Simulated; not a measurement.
Input (RI-MP2/def2-QZVPP):
A basis named .json is the Basis Set Exchange file of that set.

Input:
```yaml
crystal:
  periodic: [false, false, false]
  atoms:
    - {symbol: Ti, position_ang: [-0.06250553, -0.34995921, -0.15182726]}
    - {symbol: O, position_ang: [1.12299645, 0.66889612, -0.65082988]}
    - {symbol: O, position_ang: [-0.95110625, 0.29349171, 1.06835486]}
basis:
  gaussian:
    orbitals: def2-QZVPP.json
    fitting: {mean_field: def2-universal-jkfit, correlation: def2-QZVPP-RIFIT.json}
magnetization: {spin_polarized: false}
correlation: {method: mp2, electrons: outside_noble_gas}
```

End of the output:

```
integrals: 0.17 GiB planned
418 factors; integrals over basis functions are off by at most 1.2e0 eV
mean field: 0.46 GiB planned
mean field evaluation 1: about -27145.4909 eV, gradient 9.1e1 eV
mean field evaluation 2: about -27055.5624 eV, gradient 2.8e2 eV
mean field evaluation 4: about -27162.1162 eV, gradient 5.8e0 eV
mean field evaluation 8: about -27162.2005 eV, gradient 6.8e-3 eV
mean field evaluation 16: about -27150.8318 eV, gradient 2.7e0 eV
mean field evaluation 32: about -27161.2777 eV, gradient 2.4e1 eV
mean field -27162.20053321 eV, -998.1924583949 hartree, gradient 2.4e-6 eV, S^2 0.000000; 0 other end points of the search recorded, 0 dependent functions left out
11 core orbitals not correlated
591 factors; their error is unknown
reference -27162.20053321 eV, -998.1924583949 hartree; 8, 8 occupied and 188, 188 virtual orbitals, 591 factors
second order -20.13305458 eV of doubles, -0.00000000 eV of singles
Total energy: -27182.33358779 eV, -998.9323345039 hartree
```
